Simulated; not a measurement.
Reactions of CH6B2O (`BCBO`).

Computed with an electronic-structure code on PBE0-D4/def2-TZVP structures; ΔE is electronic, products minus reactants. CCSD(T)/CBS is the MP2 limit (def2-TZVPP, def2-QZVPP) plus CCSD(T) − MP2 in def2-TZVPP, frozen cores. This one scheme is used for every species. DFT in def2-TZVPP. For Se outer-core shells are correlated without core-valence functions, which leaves a few kJ/mol of doubt a bond. Scalar relativity is left out up to krypton. Each species was taken in one conformer, which may not be the lowest.

| reaction | CCSD(T)/CBS(def2) (kJ/mol) |
| --- | --- |
| `BCBO` + `N#CO` → `N#COBO` + `BC` | -109 |
| `BCBO` + `N=CO` → `BOC=N` + `CBO` | ? |
| `BCBO` + `BOC#N` → `N#COBO` + `BCB` | 0 |
| `BCBO` + `[SiH3]S` → `BS[SiH3]` + `CBO` | ? |
| `BCBO` + CH₄ → `BCBC` + H₂O | 138 |
| `BCBO` + `FC([SiH3])Cl` → `OBC(F)[SiH3]` + `BCCl` | 24 |
| `BCBO` + `F[SiH](F)[SeH]` → `BCB(O)F` + `F[SiH2][SeH]` | ? |
| `BCBO` + `BNCC` → `BN(B)CC` + `CBO` | -88 |
| `BCBO` + `NCS` → `OBNCS` + `BC` | -104 |
| `BCBO` + `N[SiH]1CN1` → `BN[SiH]1CN1` + `CBO` | -125 |

Task: Fill in the missing values. (Best estimate.)

Result: The calculation gave: `BCBO` + `N=CO` → `BOC=N` + `CBO`: -99.3 kJ/mol; `BCBO` + `[SiH3]S` → `BS[SiH3]` + `CBO`: -80.9 kJ/mol; `BCBO` + `F[SiH](F)[SeH]` → `BCB(O)F` + `F[SiH2][SeH]`: +0.6 kJ/mol.

Largest T1 diagnostic: 0.016, for `BOC#N`.

Wall times of runs on species here (3 to 14 atoms): PBE0-D4/def2-TZVPP single point (26 runs), 0.2 to 4.2 s each; PBE0-D4/def2-TZVP vibrational analysis (23 runs), 0.8 s to 3.3 min each. They ran on 2 to 4 threads of various AMD EPYC, Arm Neoverse and Intel Xeon processors (where recorded). Some hosts were shared with other jobs. The program was a development build.
